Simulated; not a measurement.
Reaction (ligand exchange at a B–O bond): `NB(S)O[SiH3]` + CH₃OH → `COB(N)S` + `O[SiH3]`

Gas-phase electronic energies from the program, PBE0-D4/def2-TZVP geometries. CCSD(T)/CBS adds triple-zeta CCSD(T) − MP2 to the extrapolated MP2 energy (def2 sets, frozen cores). This one scheme is used for every species. DFT in def2-TZVPP. Each species was taken in one conformer, which may not be the lowest.

(1) Is it downhill or uphill in electronic energy at CCSD(T)/CBS, and by how much? (An estimate is asked.)

(2) What do these levels give: LDA (SPW92), r2SCAN-D4, BHLYP-D4, revPBE, r2SCAN, PBE0, r2SCANh, r2SCAN0, BHLYP, HF/def2-SVP, CCSD(T)/def2-TZVPP, HF/def2-QZVPP? (Best estimate.)

Largest T1 diagnostic among the species: 0.012.

Results:

(1) The calculation gave: Uphill: ΔE = +0.04 eV.

(2) Computed: LDA (SPW92) -0.04, r2SCAN-D4 0.02, BHLYP-D4 0.08, revPBE 0.02, r2SCAN 0.01, PBE0 0.02, r2SCANh 0.02, r2SCAN0 0.03, BHLYP 0.05, HF/def2-SVP 0.11, CCSD(T)/def2-TZVPP 0.03, HF/def2-QZVPP 0.10 eV.

Leaving LDA and LC-ωPBE aside and taking each functional with its dispersion term where it has one, the values, not all of them listed here, spread over 0.07 eV, from PBE-D4 to BHLYP-D4. LDA lies −0.04 eV from PBE without D4. In def2-TZVPP, CCSD(T) changes the Hartree–Fock value by −0.06 eV (the triples alone add −0.01 eV) and MP2 changes it by −0.08 eV.

Wall times of runs on species here (6 to 11 atoms): PBE-D4/def2-TZVPP single point (4 runs), 1.1 to 3.5 s each on 2 to 4 threads; CCSD(T)/def2-QZVPP single point, 87 s on 2 threads. They ran on AMD EPYC 7R13 or Arm Neoverse V1 (where recorded). Some hosts were shared, so the times are rough. The program was a development build.
